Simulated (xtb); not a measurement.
xtb input:

```bash
xtb mol.xyz --gfn 2 --ohess tight --chrg -1 --uhf 0
```
mol.xyz:
```
5

N     -0.48805371     0.15709418     0.02986873
C      0.86304539     0.30156248    -0.12749744
O      1.57926218    -0.65894462    -0.17750598
H     -0.86377835    -0.77065417     0.14596252
H     -1.05042749     0.98284250     0.07881744
```

Which total energy does the run end on?

-10.23380 Eh (GFN2-xTB).

It need not be the lowest isomer of its formula. Whether it binds its extra electron was not tested at this geometry.
